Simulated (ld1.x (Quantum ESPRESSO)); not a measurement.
# astatine (At): TM pseudisation with LDA (PZ), scalar-relativistic reference atom.

At (Z = 85), norm-conserving Troullier–Martins (Kleinman–Bylander form), made with ld1.x (Quantum ESPRESSO) 7.5 (LDA (PZ), scalar-relativistic). Core [Xe] 4f14 5d10, reference 6s2 6p5. Waves: 6p (bound): rc 2.30 bohr; 6s (bound): rc 1.65 bohr. Local part: the s channel. Core correction: none.

All-electron outer shells of the reference configuration (LDA (PZ), scalar-relativistic, ld1.x):

```
shell  level (eV)  outermost node (bohr)  outermost maximum (bohr)
   5p     -116.90                   0.46                      0.81
   5d      -39.73                   0.49                      0.97
   6s      -19.66                   0.93                      1.70
   6p       -6.85                   1.07                      2.16
```

What the tests gave:

| Item | Value |
| --- | --- |
| Cutoffs needed | 35 Ry and 60 Ry (the cutoffs (Ry, on a coarse ladder) from which the occupation-weighted sum of valence levels, in a spherical-Bessel basis at the reference potential, stays within 10 and 1 mRy of its value at 400 Ry) |
| Ghost test | no extra level below or beside the all-electron valence levels (p, s, d, f tested) (spherical-Bessel basis up to 400 Ry, 20 bohr box) |
| Largest excitation error | +144 meV (all-electron minus pseudo) for 6s2 6p1, out of 7 test configurations |

Generation and tests took about 1.9 s on one core of a shared server CPU.
